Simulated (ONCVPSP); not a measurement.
fermium: ONCV pseudisation with PBE, fully relativistic reference atom.

The input file (ONCVPSP 4.0.1):

```
# ATOM AND REFERENCE CONFIGURATION
# atsym  z   nc   nv     iexc    psfile
  Fm 100.00   14    4        4      upf
#
#   n    l    f
    1    0    2.00
    2    0    2.00
    2    1    6.00
    3    0    2.00
    3    1    6.00
    3    2   10.00
    4    0    2.00
    4    1    6.00
    4    2   10.00
    4    3   14.00
    5    0    2.00
    5    1    6.00
    5    2   10.00
    5    3   11.00
    6    0    2.00
    6    1    6.00
    6    2    1.00
    7    0    0.50
#
# PSEUDOPOTENTIAL AND OPTIMIZATION
# lmax
    2
#
#   l,   rc,      ep,       ncon, nbas, qcut
    0    2.35    0.00    4    8    6.80
    1    2.25    0.00    4    7    5.00
    2    3.90    0.00    3    8    3.70
#
# LOCAL POTENTIAL
# lloc, lpopt,  rc(5),   dvloc0
    4    5    1.95    1.00
#
# VANDERBILT-KLEINMAN-BYLANDER PROJECTORs
# l, nproj, debl
    0    2    2.40
    1    2    1.20
    2    2    2.60
#
# MODEL CORE CHARGE
# icmod, fcfact, rcfact
    3    3.75    1.00
#
# LOG DERIVATIVE ANALYSIS
# epsh1, epsh2, depsh
   -4.00    5.00    0.02
#
# OUTPUT GRID
# rlmax, drl
    6.00    0.01
#
# TEST CONFIGURATIONS
# ncnf
    4
# nvcnf
#   n    l    f
    4
    6    0    2.00
    6    1    6.00
    6    2    1.00
    7    0    2.00
#
    4
    6    0    2.00
    6    1    6.00
    6    2    1.00
    7    0    1.00
#
    4
    6    0    2.00
    6    1    6.00
    6    2    1.00
    7    0    0.00
#
    4
    6    0    1.00
    6    1    6.00
    6    2    1.00
    7    0    2.00
#
```

Command:

```bash
oncvpspr.x < Fm.dat > Fm.out
```

Resulting log (shortened: citation, most of the input echo, consistency checks and plot data are left out):

```
ONCVPSP  (Optimized Norm-Conservinng Vanderbilt PSeudopotential)
relativistic version 4.0.1

#   n    l    f        energy (Ha)
    1    0    2.00    -5.2398360D+03
    2    0    2.00    -1.0113934D+03
    2    1    6.00    -7.6192672D+02    -9.7714339D+02
    3    0    2.00    -2.6225433D+02
    3    1    6.00    -1.9613841D+02    -2.4681548D+02
    3    2   10.00    -1.6307071D+02    -1.7278609D+02
    4    0    2.00    -7.0328090D+01
    4    1    6.00    -4.9472294D+01    -6.3230111D+01
    4    2   10.00    -3.6095483D+01    -3.8532453D+01
    4    3   14.00    -2.1003899D+01    -2.1680759D+01
    5    0    2.00    -1.6581176D+01
    5    1    6.00    -1.0101167D+01    -1.3665650D+01
    5    2   10.00    -5.3707120D+00    -5.8980436D+00
    5    3   11.00    -7.0035254D-01    -7.7630323D-01
    6    0    2.00    -2.7334182D+00
    6    1    6.00    -1.2935507D+00    -1.8591924D+00
    6    2    1.00    -3.9140107D-01    -4.2273636D-01
    7    0    0.50    -4.9870411D-01

Reference configufation results
  iterations    33
  all-electron total energy (Ha)   -3.49224670D+04

Begin loop to  construct optimized pseudo wave functions
and semi-local pseudopoentials for all angular momenta

Calculating optimized projector #   1

 for l=   0

    Fraction of norm inside rc  0.988708
    Optimizing pswf for qcut=   6.80 a_B^-1,  ecut=  23.10 Ha
    Residual kinetic energy error=  1.13D-08 Ha

    Energy error per electron        Cutoff
         Ha          eV             Ha
         0.01000     0.27211        8.62
         0.00100     0.02721       12.40
         0.00010     0.00272       15.23
         0.00001     0.00027       17.53

Calculating optimized projector #   2

 for l=   0

    Fraction of norm inside rc  0.182065
    Optimizing pswf for qcut=   6.80 a_B^-1,  ecut=  23.10 Ha
    Residual kinetic energy error=  2.19D-08 Ha

    Energy error per electron        Cutoff
         Ha          eV             Ha
         0.01000     0.27211        7.88
         0.00100     0.02721       12.48
         0.00010     0.00272       15.66
         0.00001     0.00027       18.25

WARNING wellstate: negative energy specified for n= 7 l=  1
WARNING scattering state with energy  0.25000000
WARNING will be used for the first projector

   Wellstate for l =  1  n =  8 kap= -2
     eigenvalue =   0.2500
     asymptotic potential =   0.7500
     half-point radius =  6.5042

Calculating optimized projector #   1

 for l=   1

    Fraction of norm inside rc  0.866396
    Optimizing pswf for qcut=   5.00 a_B^-1,  ecut=  12.48 Ha
    Residual kinetic energy error=  4.92D-05 Ha

    Energy error per electron        Cutoff
         Ha          eV             Ha
         0.01000     0.27211        4.43
         0.00100     0.02721        7.18
         0.00010     0.00272       11.54
         0.00001     0.00027       26.27

Calculating optimized projector #   2

 for l=   1

    Fraction of norm inside rc  0.061021
    Optimizing pswf for qcut=   5.00 a_B^-1,  ecut=  12.48 Ha
    Residual kinetic energy error=  8.03D-05 Ha

    Energy error per electron        Cutoff
         Ha          eV             Ha
         0.01000     0.27211        3.92
         0.00100     0.02721        6.10
         0.00010     0.00272       12.13
         0.00001     0.00027       29.68

   Wellstate for l =  1  n =  8 kap=  1
     eigenvalue =  -0.6592

Calculating optimized projector #   1

 for l=   1

    Fraction of norm inside rc  0.954963
    Optimizing pswf for qcut=   5.00 a_B^-1,  ecut=  12.48 Ha
    Residual kinetic energy error=  2.08D-06 Ha

    Energy error per electron        Cutoff
         Ha          eV             Ha
         0.01000     0.27211        6.91
         0.00100     0.02721        8.81
         0.00010     0.00272       10.40
         0.00001     0.00027       11.62

Calculating optimized projector #   2

 for l=   1

    Fraction of norm inside rc  0.081385
    Optimizing pswf for qcut=   5.00 a_B^-1,  ecut=  12.48 Ha
    Residual kinetic energy error=  3.78D-05 Ha

    Energy error per electron        Cutoff
         Ha          eV             Ha
         0.01000     0.27211        5.54
         0.00100     0.02721        7.44
         0.00010     0.00272        9.40
         0.00001     0.00027       30.83

   Wellstate for l =  2  n = 10 kap= -3
     eigenvalue =   2.2086
     asymptotic potential =   2.7086
     half-point radius =  6.4139

Calculating optimized projector #   1

 for l=   2

    Fraction of norm inside rc  0.864829
    Optimizing pswf for qcut=   3.70 a_B^-1,  ecut=   6.86 Ha
    Residual kinetic energy error=  8.83D-07 Ha

    Energy error per electron        Cutoff
         Ha          eV             Ha
         0.01000     0.27211        3.53
         0.00100     0.02721        4.66
         0.00010     0.00272        5.42
         0.00001     0.00027        6.31

Calculating optimized projector #   2

 for l=   2

    Fraction of norm inside rc  0.198322
    Optimizing pswf for qcut=   3.70 a_B^-1,  ecut=   6.86 Ha
    Residual kinetic energy error=  2.93D-04 Ha

    Energy error per electron        Cutoff
         Ha          eV             Ha
         0.01000     0.27211        5.15
         0.00100     0.02721        6.07
         0.00010     0.00272       13.76
         0.00001     0.00027       31.08

   Wellstate for l =  2  n = 10 kap=  2
     eigenvalue =   2.1773

Calculating optimized projector #   1

 for l=   2

    Fraction of norm inside rc  0.896627
    Optimizing pswf for qcut=   3.70 a_B^-1,  ecut=   6.86 Ha
    Residual kinetic energy error=  1.35D-06 Ha

    Energy error per electron        Cutoff
         Ha          eV             Ha
         0.01000     0.27211        3.70
         0.00100     0.02721        4.78
         0.00010     0.00272        5.55
         0.00001     0.00027        6.54

Calculating optimized projector #   2

 for l=   2

    Fraction of norm inside rc  0.206855
    Optimizing pswf for qcut=   3.70 a_B^-1,  ecut=   6.86 Ha
    Residual kinetic energy error=  3.92D-04 Ha

    Energy error per electron        Cutoff
         Ha          eV             Ha
         0.01000     0.27211        5.28
         0.00100     0.02721        6.48
         0.00010     0.00272       16.71
         0.00001     0.00027       33.98

Construct Vanderbilt / Kleinmman-Bylander projectors

B matrix Hermiticity error, ll=  0  kap= -1
   1   2    3.2387D-04

  Orthonormal projector coefficients  4.2031E+00 -1.6867E-01

B matrix Hermiticity error, ll=  1  kap= -2
   1   2   -1.3634D-04

  Orthonormal projector coefficients  5.7829E+00  8.2522E-01

B matrix Hermiticity error, ll=  1  kap=  1
   1   2   -2.1529D-04

  Orthonormal projector coefficients  1.5495E+00 -3.3941E-01

B matrix Hermiticity error, ll=  2  kap= -3
   1   2   -1.1834D-04

  Orthonormal projector coefficients  1.6265E+00 -3.6084E-01

B matrix Hermiticity error, ll=  2  kap=  2
   1   2   -1.3230D-04

  Orthonormal projector coefficients  1.8143E+00 -3.4614E-01

 Orthonormal scalar projector coefficients, l =  1
  4.3219E+00  5.2198E-01 -4.5577E-02  1.0471E-02

 Orthonormal spin-orbit projector coefficients, l =  1
  2.9715E+00  6.5791E-01 -6.4715E-02  3.4040E-02

 Orthonormal scalar projector coefficients, l =  2
  1.6941E+00 -3.4691E-01 -1.0113E-03  4.5566E-04

 Orthonormal spin-orbit projector coefficients, l =  2
 -1.5350E-01  4.5535E-02  2.7597E-02 -6.2401E-04

Model core correction analysis
  based on d2Exc/dn_idn_j

d2excae - all-electron derivatives

   -1.952748D-02   -1.489839D-02   -4.324437D-03   -1.625793D-03
   -1.489840D-02   -1.586725D-02   -8.992166D-03   -4.178929D-03
   -4.324324D-03   -8.991874D-03   -1.770956D-02   -1.937913D-02
   -1.625535D-03   -4.178059D-03   -1.938402D-02   -2.782046D-02

d2excps - pseudofunction derivatives with no core correction

   -4.952035D-02   -3.120673D-02   -6.431937D-03   -4.460562D-03
   -3.120850D-02   -2.919387D-02   -1.392950D-02   -7.115290D-03
   -6.430969D-03   -1.392797D-02   -2.881958D-02   -2.877408D-02
   -4.460440D-03   -7.111868D-03   -2.878988D-02   -3.794618D-02

rms 2nd derivative error    1.146400E-02

rmatch, rhocmatch    1.3859    3.3441

Teter function model core charge with specified parameters

d2excps - pseudofunction derivatives with core correction

   -3.579546D-02   -2.597222D-02   -6.190804D-03   -3.147662D-03
   -2.597238D-02   -2.668633D-02   -1.387072D-02   -6.632708D-03
   -6.189735D-03   -1.386927D-02   -2.884196D-02   -2.873315D-02
   -3.146423D-03   -6.629256D-03   -2.874893D-02   -3.780078D-02

rms 2nd derivative error    8.279906E-03

Pseudoatom total energy  -38.775964

Diagnostic tests using Vanderbilt-Kleinman-Bylander pseudopotentials
  relativistic with J = L +/- 1/2 projectors

   l  kap   rcore       rmatch      e in        delta e    norm test   slope test

   0  -1   2.3602603   2.4319229  -2.7334182   0.0000003   1.0002826   1.0002643
   0  -1   2.3602603   2.4319229  -0.4987041   0.0000004   1.0000200   1.0000164

   1  -2   2.2634663   2.3321900  -1.2935507   0.0000023   1.0000144   1.0000253
   1   1   2.2634663   2.3321900  -1.8591924   0.0000008   1.0001909   1.0001857
   1  -2   2.2634663   2.3321900   0.2500000   0.0000256   1.0004963   1.0004963
   1   1   2.2634663   2.3321900   0.1840893   0.0000125   1.0001503   1.0001503

   2  -3   3.9011287   4.0195754  -0.3914011  -0.0000057   0.9999738   0.9999584
   2   2   3.9011287   4.0195754  -0.4227364  -0.0000062   0.9999708   0.9999517
   2  -3   3.9011287   4.0195754   2.2085989   0.0002124   0.9999813   0.9999813
   2   2   3.9011287   4.0195754   2.1896375   0.0002423   0.9999939   0.9999939

Diagnostic tests using Vanderbilt-Kleinman-Bylander pseudopotentials
  relativistic with scalar and spin-orbit non-local projectors

   l  kap   rcore       rmatch      e in        delta e    norm test   slope test

   0  -1   2.3602603   2.4319229  -2.7334182   0.0000003   1.0002826   1.0002643
   0  -1   2.3602603   2.4319229  -0.4987041   0.0000004   1.0000200   1.0000164

   1  -2   2.2634663   2.3321900  -1.2935507   0.0000023   1.0000144   1.0000253
   1   1   2.2634663   2.3321900  -1.8591924   0.0000008   1.0001909   1.0001857
   1  -2   2.2634663   2.3321900   0.2500000   0.0000256   1.0004963   1.0004963
   1   1   2.2634663   2.3321900   0.1840893   0.0000125   1.0001503   1.0001503

   2  -3   3.9011287   4.0195754  -0.3914011  -0.0002899   1.0000271   0.9989262
   2   2   3.9011287   4.0195754  -0.4227364  -0.0002858   0.9998808   0.9989808
   2  -3   3.9011287   4.0195754   2.2085989   0.0002352   1.0000857   1.0000857
   2   2   3.9011287   4.0195754   2.1896375   0.0002504   1.0000623   1.0000623

Ghost test for J = L + 1/2

 Testing for bound ghosts
   n   l    E NL Schr. Eq   E Basis Diag.   E Cutoff

   1   0       -2.733418       -2.733418     47.76
   2   0       -0.498704       -0.494754     47.76

   2   1       -1.293548       -1.293545     43.88

   3   2       -0.391407       -0.391397     22.72

 Testing for highly-localized positive-energy ghosts
       l    <radius>/rc     E Basis Diag.   E Cutoff

       1        0.775938        8.953861     43.88  WARNING - GHOST(+)

Ghost test for J = L - 1/2

 Testing for bound ghosts
   n   l    E NL Schr. Eq   E Basis Diag.   E Cutoff

   1   0       -2.733418       -2.733418     47.76
   2   0       -0.498704       -0.494754     47.76

   2   1       -1.859192       -1.859191     43.88

   3   2       -0.422743       -0.422733     22.72

 Testing for highly-localized positive-energy ghosts
       l    <radius>/rc     E Basis Diag.   E Cutoff

Test configuration 0

   n   l kap    f        eae           eps        diff
   1   0  -1  2.0000-5239.83599544
   2   0  -1  2.0000-1011.39340739
   2   1  -2  4.0000 -761.92671936
   2   1   1  2.0000 -977.14339376
   3   0  -1  2.0000 -262.25432844
   3   1  -2  4.0000 -196.13840572
   3   1   1  2.0000 -246.81547684
   3   2  -3  6.0000 -163.07071036
   3   2   2  4.0000 -172.78609059
   4   0  -1  2.0000  -70.32808960
   4   1  -2  4.0000  -49.47229365
   4   1   1  2.0000  -63.23011128
   4   2  -3  6.0000  -36.09548306
   4   2   2  4.0000  -38.53245286
   4   3  -4  8.0000  -21.00389874
   4   3   3  6.0000  -21.68075922
   5   0  -1  2.0000  -16.58117603
   5   1  -2  4.0000  -10.10116708
   5   1   1  2.0000  -13.66564970
   5   2  -3  6.0000   -5.37071203
   5   2   2  4.0000   -5.89804360
   5   3  -4  6.2857   -0.70035254
   5   3   3  4.7143   -0.77630323
   6   0  -1  2.0000   -2.73341819   -2.73341786    3.24E-07
   6   1  -2  4.0000   -1.29355069   -1.29354836    2.33E-06
   6   1   1  2.0000   -1.85919243   -1.85919160    8.33E-07
   6   2  -3  0.6000   -0.39140107   -0.39140674   -5.67E-06
   6   2   2  0.4000   -0.42273636   -0.42274251   -6.16E-06
   7   0  -1  0.5000   -0.49870411   -0.49870366    4.43E-07

    Total energies and differences
      AE_ref= -3.49224670E+04  AE_tst= -3.49224670E+04  dif=  0.00E+00
      PS_ref= -3.87759638E+01  PS_tst= -3.87759638E+01  dif= -2.84E-14
      PSP excitation error=  2.84E-14

Test configuration 1

   n   l kap    f        eae           eps        diff
   1   0  -1  2.0000-5239.44798769
   2   0  -1  2.0000-1011.00778076
   2   1  -2  4.0000 -761.54121400
   2   1   1  2.0000 -976.75746481
   3   0  -1  2.0000 -261.86951126
   3   1  -2  4.0000 -195.75361372
   3   1   1  2.0000 -246.43061055
   3   2  -3  6.0000 -162.68597106
   3   2   2  4.0000 -172.40132855
   4   0  -1  2.0000  -69.94318661
   4   1  -2  4.0000  -49.08740326
   4   1   1  2.0000  -62.84520829
   4   2  -3  6.0000  -35.71062672
   4   2   2  4.0000  -38.14758933
   4   3  -4  8.0000  -20.61910153
   4   3   3  6.0000  -21.29596358
   5   0  -1  2.0000  -16.19637148
   5   1  -2  4.0000   -9.71628479
   5   1   1  2.0000  -13.28083096
   5   2  -3  6.0000   -4.98583913
   5   2   2  4.0000   -5.51317905
   5   3  -4  6.2857   -0.31582061
   5   3   3  4.7143   -0.39159584
   6   0  -1  2.0000   -2.34786749   -2.33754270    1.03E-02
   6   1  -2  4.0000   -0.90986345   -0.90378770    6.08E-03
   6   1   1  2.0000   -1.47371612   -1.46525708    8.46E-03
   6   2  -3  0.6000   -0.05135515   -0.05196071   -6.06E-04
   6   2   2  0.4000   -0.07380924   -0.07422431   -4.15E-04
   7   0  -1  2.0000   -0.17958914   -0.18064394   -1.05E-03

    Total energies and differences
      AE_ref= -3.49224670E+04  AE_tst= -3.49229677E+04  dif= -5.01E-01
      PS_ref= -3.87759638E+01  PS_tst= -3.92777500E+01  dif= -5.02E-01
      PSP excitation error=  1.07E-03

Test configuration 2

   n   l kap    f        eae           eps        diff
   1   0  -1  2.0000-5239.69521682
   2   0  -1  2.0000-1011.25358441
   2   1  -2  4.0000 -761.78694647
   2   1   1  2.0000 -977.00344527
   3   0  -1  2.0000 -262.11489855
   3   1  -2  4.0000 -195.99898860
   3   1   1  2.0000 -246.67602321
   3   2  -3  6.0000 -162.93130711
   3   2   2  4.0000 -172.64667486
   4   0  -1  2.0000  -70.18862714
   4   1  -2  4.0000  -49.33283508
   4   1   1  2.0000  -63.09064864
   4   2  -3  6.0000  -35.95603773
   4   2   2  4.0000  -38.39300456
   4   3  -4  8.0000  -20.86448396
   4   3   3  6.0000  -21.54134523
   5   0  -1  2.0000  -16.44175139
   5   1  -2  4.0000   -9.96169393
   5   1   1  2.0000  -13.52621645
   5   2  -3  6.0000   -5.23121640
   5   2   2  4.0000   -5.75855902
   5   3  -4  6.2857   -0.56105361
   5   3   3  4.7143   -0.63691824
   6   0  -1  2.0000   -2.59361443   -2.58930461    4.31E-03
   6   1  -2  4.0000   -1.15497618   -1.15250100    2.48E-03
   6   1   1  2.0000   -1.71954877   -1.71602903    3.52E-03
   6   2  -3  0.6000   -0.26847301   -0.26895541   -4.82E-04
   6   2   2  0.4000   -0.29700304   -0.29744771   -4.45E-04
   7   0  -1  1.0000   -0.38549835   -0.38610944   -6.11E-04

    Total energies and differences
      AE_ref= -3.49224670E+04  AE_tst= -3.49226878E+04  dif= -2.21E-01
      PS_ref= -3.87759638E+01  PS_tst= -3.89969230E+01  dif= -2.21E-01
      PSP excitation error=  1.63E-04

Test configuration 3

   n   l kap    f        eae           eps        diff
   1   0  -1  2.0000-5239.98612647
   2   0  -1  2.0000-1011.54240569
   2   1  -2  4.0000 -762.07565694
   2   1   1  2.0000 -977.29254383
   3   0  -1  2.0000 -262.40280695
   3   1  -2  4.0000 -196.28686682
   3   1   1  2.0000 -246.96398664
   3   2  -3  6.0000 -163.21916078
   3   2   2  4.0000 -172.93455848
   4   0  -1  2.0000  -70.47660292
   4   1  -2  4.0000  -49.62080262
   4   1   1  2.0000  -63.37862500
   4   2  -3  6.0000  -36.24397657
   4   2   2  4.0000  -38.68095015
   4   3  -4  8.0000  -21.15235102
   4   3   3  6.0000  -21.82921053
   5   0  -1  2.0000  -16.72964017
   5   1  -2  4.0000  -10.24969836
   5   1   1  2.0000  -13.81412566
   5   2  -3  6.0000   -5.51928466
   5   2   2  4.0000   -6.04659902
   5   3  -4  6.2857   -0.84859384
   5   3   3  4.7143   -0.92465883
   6   0  -1  2.0000   -2.88228481   -2.88746427   -5.18E-03
   6   1  -2  4.0000   -1.44045831   -1.44332422   -2.87E-03
   6   1   1  2.0000   -2.00770590   -2.01190234   -4.20E-03
   6   2  -3  0.6000   -0.52218286   -0.52140475    7.78E-04
   6   2   2  0.4000   -0.55622588   -0.55540210    8.24E-04
   7   0  -1  0.0000   -0.61801115   -0.61801115    0.00E+00

    Total energies and differences
      AE_ref= -3.49224670E+04  AE_tst= -3.49221881E+04  dif=  2.79E-01
      PS_ref= -3.87759638E+01  PS_tst= -3.84972074E+01  dif=  2.79E-01
      PSP excitation error=  1.76E-04

Test configuration 4

   n   l kap    f        eae           eps        diff
   1   0  -1  2.0000-5239.93562737
   2   0  -1  2.0000-1011.47694528
   2   1  -2  4.0000 -762.00941354
   2   1   1  2.0000 -977.22940508
   3   0  -1  2.0000 -262.32794924
   3   1  -2  4.0000 -196.21174539
   3   1   1  2.0000 -246.88968913
   3   2  -3  6.0000 -163.14408676
   3   2   2  4.0000 -172.85982859
   4   0  -1  2.0000  -70.40266008
   4   1  -2  4.0000  -49.54695199
   4   1   1  2.0000  -63.30469390
   4   2  -3  6.0000  -36.16993056
   4   2   2  4.0000  -38.60693406
   4   3  -4  8.0000  -21.07744368
   4   3   3  6.0000  -21.75427157
   5   0  -1  2.0000  -16.65526960
   5   1  -2  4.0000  -10.17636433
   5   1   1  2.0000  -13.73998341
   5   2  -3  6.0000   -5.44480258
   5   2   2  4.0000   -5.97247703
   5   3  -4  6.2857   -0.75448783
   5   3   3  4.7143   -0.83275190
   6   0  -1  1.0000   -2.77774401   -2.84267336   -6.49E-02
   6   1  -2  4.0000   -1.29912310   -1.33069067   -3.16E-02
   6   1   1  2.0000   -1.89008779   -1.93787018   -4.78E-02
   6   2  -3  0.6000   -0.34395369   -0.34731292   -3.36E-03
   6   2   2  0.4000   -0.38078552   -0.38300651   -2.22E-03
   7   0  -1  2.0000   -0.43449304   -0.44298861   -8.50E-03

    Total energies and differences
      AE_ref= -3.49224670E+04  AE_tst= -3.49204123E+04  dif=  2.05E+00
      PS_ref= -3.87759638E+01  PS_tst= -3.66954459E+01  dif=  2.08E+00
      PSP excitation error= -2.58E-02
```

The run took about 8.7 s on one core of a shared server CPU.
